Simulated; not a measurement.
`CNC(F)(F)F` and `F[SiH](Cl)C(F)(F)F` differ in one atom or group.

PBE0-D4/def2-TZVP geometries, multiplicity 1.

```csv
property,`CNC(F)(F)F`
HOMO–LUMO gap (PBE/def2-TZVPP) / eV,6.66
size of the dipole moment (B3LYP/def2-TZVPP) / D,2.65
HOMO–LUMO gap (PBE0/def2-TZVPP) / eV,9.07
LUMO energy (PBE0/def2-TZVPP) / eV,1.06
LUMO energy (ωB97M-V/def2-TZVPP) / eV,2.45
size of the dipole moment (ωB97M-V/def2-TZVPP) / D,2.64
```

Q: Give the same properties after the change, and the shifts. (Best estimate.)

A: The calculation gave: 
```csv
property,`F[SiH](Cl)C(F)(F)F`,shift
HOMO–LUMO gap (PBE/def2-TZVPP) / eV,6.84,0.18
size of the dipole moment (B3LYP/def2-TZVPP) / D,1.62,-1.03
HOMO–LUMO gap (PBE0/def2-TZVPP) / eV,9.29,0.22
LUMO energy (PBE0/def2-TZVPP) / eV,-0.31,-1.37
LUMO energy (ωB97M-V/def2-TZVPP) / eV,1.56,-0.89
size of the dipole moment (ωB97M-V/def2-TZVPP) / D,1.63,-1.01
```

With PBE0 the HOMO falls by 1.58 eV and the LUMO falls by 1.37 eV, so the gap widens by about 0.21 eV. PBE moves the HOMO by -1.61 eV and ωB97M-V by -1.43 eV. The zero-point energy changes by -110.5 kJ/mol with -6 modes. Dipoles are sizes alone; their direction can turn.

B3LYP here is the variant with VWN-RPA as its local correlation; programs differ in this.

Positive LUMOs are unbound, so they and the gaps depend on the basis.

Wall times of runs on species here (8 to 10 atoms): PBE0-D4/def2-TZVPP single point (2 runs), 4.1 s each; B97M-V/def2-TZVPP single point (2 runs), 7 to 9 s each; PBE0-D4/def2-TZVP relaxation (2 runs), 40 to 44 s each; PBE0-D4/def2-TZVP vibrational analysis (2 runs), 2.7 to 2.9 min each. They ran on 4 threads of Intel Xeon Platinum 8259CL (where recorded). Some hosts were shared with other jobs. The program was a development build.
